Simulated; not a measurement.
Nudged elastic band run: BBrFH3O

The input (input.yaml):

```yaml
crystal:
  periodic: [false, false, false]
  atoms:
    - { symbol: B, position_ang: [-0.157464, -0.579522, -0.0894] }
    - { symbol: O, position_ang: [-0.461438, 0.149896, 0.994257] }
    - { symbol: H, position_ang: [-1.114813, -0.237187, 1.561454] }
    - { symbol: H, position_ang: [0.65017, -0.192038, -0.87348] }
    - { symbol: F, position_ang: [-0.767099, -1.73293, -0.281662] }
    - { symbol: Br, position_ang: [0.689999, 3.45803, 2.12075] }
    - { symbol: H, position_ang: [0.296345, 2.189451, 1.642881] }
basis:
  gaussian: { orbitals: def2-SVP }
hamiltonian:
  xc: hf
neb:
  order_check: false
  images: 5
  f_tol: 0.05
  max_iterations: 60
  initial_path: linear
  final_atoms:
    - { symbol: B, position_ang: [0.05612429, 0.41367514, 0.01806146] }
    - { symbol: O, position_ang: [-0.08841881, -8.679e-05, 1.67266614] }
    - { symbol: H, position_ang: [-0.95009497, -0.37151871, 1.83548993] }
    - { symbol: H, position_ang: [1.08444938, -0.07902181, -0.32819161] }
    - { symbol: F, position_ang: [-1.0938832, -0.09430448, -0.4554998] }
    - { symbol: Br, position_ang: [0.09955527, 2.43351186, 0.08940684] }
    - { symbol: H, position_ang: [0.02796804, 0.75344479, 2.24286704] }
```

Launched with:

```bash
$ dft run input.yaml --threads 1 --pin off --max-ram 2048MiB --backend cpu --events-out ev --progress --plain --runs-dir out
```

Output, in part (warnings, iteration lines, the closing report on the highest movable image, with atoms numbered from 0):

```
NEB end point (image 0): max|allowed force component| = 2.538e-2 eV/Å (the criterion of neb.relax_end_points is 1.000e-2)
NEB end point (image 6): max|allowed force component| = 1.293e-2 eV/Å (the criterion of neb.relax_end_points is 1.000e-2)
NEB iter   1: max|band force component| = 5.137e0 eV/Å  barrier→ = 3.2862 eV  barrier← = 2.6088 eV  Δτ_max = 0.2000 Å  (243 SCF iters)
NEB iter   2: max|band force component| = 2.241e0 eV/Å  barrier→ = 1.8099 eV  barrier← = 1.1324 eV  Δτ_max = 0.2000 Å  (184 SCF iters)
NEB iter   3: max|band force component| = 3.524e0 eV/Å  barrier→ = 1.4545 eV  barrier← = 0.7770 eV  Δτ_max = 0.0989 Å  (164 SCF iters)
NEB iter   4: max|band force component| = 1.303e0 eV/Å  barrier→ = 1.2959 eV  barrier← = 0.6185 eV  Δτ_max = 0.0830 Å  (165 SCF iters)
NEB iter   5: max|band force component| = 1.401e0 eV/Å  barrier→ = 1.2599 eV  barrier← = 0.5825 eV  Δτ_max = 0.0424 Å  (168 SCF iters)
NEB iter   6: max|band force component| = 1.337e0 eV/Å  barrier→ = 1.2349 eV  barrier← = 0.5574 eV  Δτ_max = 0.0855 Å  (174 SCF iters)
NEB iter   7: max|band force component| = 1.048e0 eV/Å  barrier→ = 1.2144 eV  barrier← = 0.5369 eV  Δτ_max = 0.1695 Å  (170 SCF iters)
NEB iter   8: max|band force component| = 2.382e0 eV/Å  barrier→ = 1.3074 eV  barrier← = 0.6299 eV  Δτ_max = 0.0844 Å  (174 SCF iters)
NEB iter   9: max|band force component| = 5.316e-1 eV/Å  barrier→ = 1.3002 eV  barrier← = 0.6227 eV  Δτ_max = 0.1265 Å  (171 SCF iters)
NEB iter  10: max|band force component| = 6.376e-1 eV/Å  barrier→ = 1.3164 eV  barrier← = 0.6390 eV  CI = image 5  Δτ_max = 0.1740 Å  (175 SCF iters)
NEB iter  11: max|band force component| = 4.701e-1 eV/Å  barrier→ = 1.5124 eV  barrier← = 0.8350 eV  CI = image 5  Δτ_max = 0.1066 Å  (171 SCF iters)
NEB iter  12: max|band force component| = 4.567e-1 eV/Å  barrier→ = 1.4963 eV  barrier← = 0.8188 eV  CI = image 5  Δτ_max = 0.0747 Å  (170 SCF iters)
NEB iter  13: max|band force component| = 4.281e-1 eV/Å  barrier→ = 1.4787 eV  barrier← = 0.8012 eV  CI = image 5  Δτ_max = 0.0364 Å  (177 SCF iters)
NEB iter  14: max|band force component| = 2.419e-1 eV/Å  barrier→ = 1.4739 eV  barrier← = 0.7964 eV  CI = image 5  Δτ_max = 0.0214 Å  (176 SCF iters)
NEB iter  15: max|band force component| = 2.025e-1 eV/Å  barrier→ = 1.4712 eV  barrier← = 0.7937 eV  CI = image 5  Δτ_max = 0.0182 Å  (177 SCF iters)
NEB iter  16: max|band force component| = 8.769e-2 eV/Å  barrier→ = 1.4702 eV  barrier← = 0.7927 eV  CI = image 5  Δτ_max = 0.0060 Å  (178 SCF iters)
NEB iter  17: max|band force component| = 4.111e-2 eV/Å  barrier→ = 1.4701 eV  barrier← = 0.7926 eV  CI = image 5  Δτ_max = 0.0000 Å  (465 SCF iters)
Total energy: -75450.19470480 eV, -2772.7435134226 hartree
Atom 0 at    -0.042040     0.168701    -0.015900 Å, force    -0.022543    -0.008374     0.022775 eV/Å
Atom 1 at     0.127799    -0.181512     1.399238 Å, force     0.010206     0.009375    -0.035094 eV/Å
Atom 2 at    -0.646555    -0.592450     1.778382 Å, force    -0.002836     0.008718     0.008868 eV/Å
Atom 3 at     0.918143     0.418186    -0.648825 Å, force     0.004562     0.006069     0.004393 eV/Å
Atom 4 at    -1.195194    -0.178681    -0.497732 Å, force     0.008558    -0.007126    -0.007580 eV/Å
Atom 5 at    -0.204628     2.604076     1.289197 Å, force     0.005192     0.002873    -0.001079 eV/Å
Atom 6 at     0.178175     0.817381     1.770440 Å, force    -0.003140    -0.011534     0.007716 eV/Å
Dipole moment:     0.036958    -1.251428     0.128615 e Å
```

The forces met the threshold. Another band between the same ends (5 images) ends at a top of the same energy, where a vibrational analysis finds 1 clearly imaginary mode. The orbitals stay closed-shell, which can raise the energy where a bond breaks towards radicals; this wasn't checked here.

Final band (atoms are numbered from 1 in the order of the input):

```json
{"image": "0", "path coordinate (Å)": "0.00", "energy (kJ/mol)": "0.0", "Br6–H7 (Å)": "1.41", "B1–Br6 (Å)": "4.68", "O2–H7 (Å)": "2.27"}
{"image": "1", "path coordinate (Å)": "0.70", "energy (kJ/mol)": "0.7", "Br6–H7 (Å)": "1.41", "B1–Br6 (Å)": "4.46", "O2–H7 (Å)": "2.28"}
{"image": "2", "path coordinate (Å)": "1.39", "energy (kJ/mol)": "2.5", "Br6–H7 (Å)": "1.41", "B1–Br6 (Å)": "4.16", "O2–H7 (Å)": "2.34"}
{"image": "3", "path coordinate (Å)": "2.09", "energy (kJ/mol)": "6.2", "Br6–H7 (Å)": "1.41", "B1–Br6 (Å)": "3.71", "O2–H7 (Å)": "2.32"}
{"image": "4", "path coordinate (Å)": "2.78", "energy (kJ/mol)": "32.2", "Br6–H7 (Å)": "1.43", "B1–Br6 (Å)": "3.14", "O2–H7 (Å)": "1.85"}
{"image": "5", "path coordinate (Å)": "3.48", "energy (kJ/mol)": "141.8", "Br6–H7 (Å)": "1.89", "B1–Br6 (Å)": "2.77", "O2–H7 (Å)": "1.07"}
{"image": "6", "path coordinate (Å)": "4.56", "energy (kJ/mol)": "65.4", "Br6–H7 (Å)": "2.73", "B1–Br6 (Å)": "2.02", "O2–H7 (Å)": "0.95"}
```

Run time: 110 s on 1 thread of Arm Neoverse V2, on a shared host, peak memory 0.17 GiB.
